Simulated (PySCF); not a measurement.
Species: C7H10S.
SMILES: `C(/SC)=C\C(C=C)=C`

The closed-shell SCF was solved with PySCF and density fitting under several settings on one GFN2-xTB geometry (grid level 2 and gas phase unless stated).

| settings | basis functions | SCF cycles | E (Eh) | HOMO (eV) | LUMO (eV) | dipole (D) |
| --- | --- | --- | --- | --- | --- | --- |
| LDA/pcSseg-0, energy threshold 1e-07 Eh | 96 | 10 | -665.9636 | -5.03 | -1.77 | 1.26 |
| B3LYP/def2-SVPD | 247 | 14 | -670.6071 | -5.66 | -1.11 | 1.05 |

Problem. Estimate the rows for these settings: (1) BHandHLYP/pcSseg-1; (2) HCTH407/3-21G, grid level 1.

Solution. 
```csv
settings,basis functions,SCF cycles,E (Eh),HOMO (eV),LUMO (eV),dipole (D)
BHandHLYP/pcSseg-1,193,12,-670.6537,-6.65,0.20,1.04
"HCTH407/3-21G, grid level 1",96,11,-667.4566,-4.84,-1.44,1.16
```

Problem. Over all rows, what range does the HOMO–LUMO gap span?

Solution. From 3.26 eV (LDA/pcSseg-0, energy threshold 1e-07 Eh) to 6.85 eV (BHandHLYP/pcSseg-1). The functional of the narrowest has no exact exchange, that of the widest 50 % exact exchange.

Problem. And the dipole moment?

Solution. From 1.04 D (BHandHLYP/pcSseg-1) to 1.26 D (LDA/pcSseg-0, energy threshold 1e-07 Eh); the largest is 1.21 times the smallest, and the median is 1.10 D.

Whole jobs, the steps after the SCF included, on an Arm Neoverse N1 with one thread, no GPU (shared host):

```csv
settings,work after the SCF,wall time,peak memory
"LDA/pcSseg-0, energy threshold 1e-07 Eh","shieldings, charges and field gradients",19 s,0.54 GiB
B3LYP/def2-SVPD,"12 singlets by TDA, 5 Tamm–Dancoff triplets, polarisability",90 s,0.96 GiB
BHandHLYP/pcSseg-1,"shieldings, density and orbital grids written",66 s,0.85 GiB
"HCTH407/3-21G, grid level 1",shieldings,16 s,0.54 GiB
```

Cycle counts include a coarse-grid stage where the run had one.

The values belong to the conformer `[CH2:1]=[CH:2][C:3](=[CH2:4])/[CH:5]=[CH:6]/[S:7][CH3:8]`: C1–C2–C3–C4 -141°, C2–C3–C5–C6 18°, C5–C6–S7–C8 -3°.
